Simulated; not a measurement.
Reactions of CH$_{7}$ClOSi$_{2}$ (`C[SiH](Cl)[SiH2]O`).

Gas-phase electronic energies from the program, PBE0-D4/def2-TZVP geometries. CCSD(T)/CBS is the MP2 limit (def2-TZVPP, def2-QZVPP) plus CCSD(T) − MP2 in def2-TZVPP, frozen cores. This one scheme is used for every species. No spin–orbit coupling; open shells (•) take unrestricted orbitals. One conformer a species, not always the lowest. Close contacts that the SMILES don't draw, and that count in the energies: Cl···B 2.25 Å in `B[SiH2][SiH](C)Cl`.

```csv
reaction,CCSD(T)/CBS(def2) (kJ/mol)
`C[SiH](Cl)[SiH2]O` + H–F → `O[SiH2][SiH](F)Cl` + CH₄,-131
`C[SiH](Cl)[SiH2]O` + `OC=S` → `C[SiH](Cl)OC=S` + `O[SiH3]`,?
`C[SiH](Cl)[SiH2]O` + H₂S → `C[SiH](S)Cl` + `O[SiH3]`,?
`C[SiH](Cl)[SiH2]O` + H₂S → `O[SiH2][SiH](S)Cl` + CH₄,-65
`C[SiH](Cl)[SiH2]O` + HCl → `O[SiH2][SiH](Cl)Cl` + CH₄,?
`C[SiH](Cl)[SiH2]O` + BH₃ → `B[SiH2][SiH](C)Cl` + H₂O,92
`C[SiH](Cl)[SiH2]O` → `O[SiH]([SiH3])CCl`,165
`C[SiH](Cl)[SiH2]O` → `C[SiH]Cl`• + `O[SiH2]`•,336
`C[SiH](Cl)[SiH2]O` + `F[Si](S)(Cl)Cl` → `O[SiH2]S[Si](F)(Cl)Cl` + `C[SiH2]Cl`,-88
`C[SiH](Cl)[SiH2]O` + NH₃ → `C[SiH](N)[SiH2]O` + HCl,61
```

Problem. Fill in the missing values. (An estimate is asked.)

Solution. Computed: `C[SiH](Cl)[SiH2]O` + `OC=S` → `C[SiH](Cl)OC=S` + `O[SiH3]`: -105.2 kJ/mol; `C[SiH](Cl)[SiH2]O` + H₂S → `C[SiH](S)Cl` + `O[SiH3]`: -70.8 kJ/mol; `C[SiH](Cl)[SiH2]O` + HCl → `O[SiH2][SiH](Cl)Cl` + CH₄: -98.0 kJ/mol.

Largest T1 diagnostic: 0.018, for `OC=S`.

Wall times of runs on species here (2 to 14 atoms): PBE0-D4/def2-TZVPP single point (23 runs), 0.15 to 10 s each on 2 to 4 threads, plus one NVIDIA H100 GPU for one of the runs; MP2/def2-QZVPP single point (13 runs), 4.3 to 37 s each on 2 to 4 threads, plus one NVIDIA H100 GPU for one of the runs. They ran on various AMD EPYC, Arm Neoverse and Intel Xeon processors (where recorded). Some hosts and some GPUs were shared, so the times are rough. The program was a development build.
